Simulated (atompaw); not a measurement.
Building the PAW (atompaw) potential for La (Z = 57) (PBE, scalar-relativistic).

atompaw 4.2.0.5 input, output lines left out:

```
La 57
GGA-PBE scalarrelativistic loggrid 2001 logderivrange -5 5 251
6 6 5 4 0 0
6 0 1.5
6 1 0
5 2 1.5
4 3 0
0 0 0
c
c
c
c
v
v
c
c
c
v
v
c
c
v
v
3
3.00 2.50 2.05 1.65
n
n
y
2.75
n
y
3.7
n
custom rrkj vanderbiltortho besselshape
bessel
2.15
3.00
2.80
3.00
3.00
2.80
0.85
0.85
```

All-electron outer shells of the reference configuration (PBE, scalar-relativistic, ld1.x):

```tsv
shell	level (eV)	outermost node (bohr)	outermost maximum (bohr)
4p	-199.12	0.34	0.63
4d	-102.97	0.32	0.68
5s	-38.09	0.77	1.41
5p	-21.63	0.83	1.58
4f	-3.50	–	0.75
6s	-3.39	1.87	3.88
5d	-2.59	0.95	2.24
6p	-1.19	2.22	5.11
```

(1) Does this generation succeed?

Results:

(1) No. atompaw 4.2.0.5 stopped with "atompaw: The overlap operator has at least one negative eigenvalue!": the overlap operator built from these waves and projectors is not positive definite.

The atompaw run behind this lasted 10 s of wall time on one thread (processor not recorded).
